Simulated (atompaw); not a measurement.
**Am: PAW (atompaw) pseudisation with LDA (PW92), scalar-relativistic reference atom.**

```
Element                 : americium (Am)
Generator               : atompaw 4.2.0.5
Type                    : PAW
Functional              : LDA (PW92)
Relativity              : scalar-relativistic
Frozen core             : [Xe] 4f14 5d10
Valence charge          : 17
Reference configuration : 5f7 6s2 6p6 6d0 7s2 7p0
Partial waves           : 6s (bound): rc 1.90 bohr; 7s (bound): rc 1.95 bohr; 6p (bound): rc 3.00 bohr; 7p (bound, empty): rc 3.00 bohr; 6d (bound, empty): rc 3.00 bohr; 6d channel at 3.25 Ry: rc 3.00 bohr; 5f (bound): rc 1.05 bohr; 5f channel at 0.5 Ry: rc 3.00 bohr
Local potential         : troulliermartins scheme with l = 4 at 0 Ry, radius 2.85 bohr
Core correction         : smooth core density matched at 2.90 bohr
Augmentation charge     : sinc compensation charge, radius 2.25 bohr; PAW radius 3.00 bohr; waves and projectors: custom rrkj gramschmidtortho
```

All-electron outer shells of the reference configuration (LDA (PW92), scalar-relativistic, ld1.x):

| shell | level (eV) | outermost node (bohr) | outermost maximum (bohr) |
| --- | --- | --- | --- |
| 5p | -232.74 | 0.39 | 0.67 |
| 5d | -111.19 | 0.41 | 0.75 |
| 6s | -51.07 | 0.73 | 1.26 |
| 6p | -23.03 | 0.83 | 1.52 |
| 7s | -4.07 | 1.66 | 3.39 |
| 5f | -2.69 | 0.41 | 0.96 |
| 6d | -1.35 | 1.01 | 2.45 |
| 7p | -1.00 | 2.15 | 5.12 |

Question: Does the generator finish with these settings?

Answer: Yes, a potential is produced.

Question: Estimate the cutoffs (Ry, on a coarse ladder) from which the occupation-weighted sum of valence levels, in a spherical-Bessel basis at the reference potential, stays within 10 and 1 mRy of its value at 400 Ry.

Answer: 140 Ry and 230 Ry.

Question: Does the potential have ghost states?

Answer: No extra level below or beside the all-electron valence levels (s, p, d, f tested).

Question: Is the overlap operator S = 1 + Σ q|β⟩⟨β| positive definite (Bessel basis up to 400 Ry)?

Answer: Barely: its lowest eigenvalue is 0.003 (p channel).

Question: Which valence shell sets the plane-wave cutoff?

Answer: 5f: its level needs 160 Ry to come within 1 mRy, against 18 Ry for 6s.

The atompaw run behind this needed 11 s (wall time) on one thread (processor not recorded).
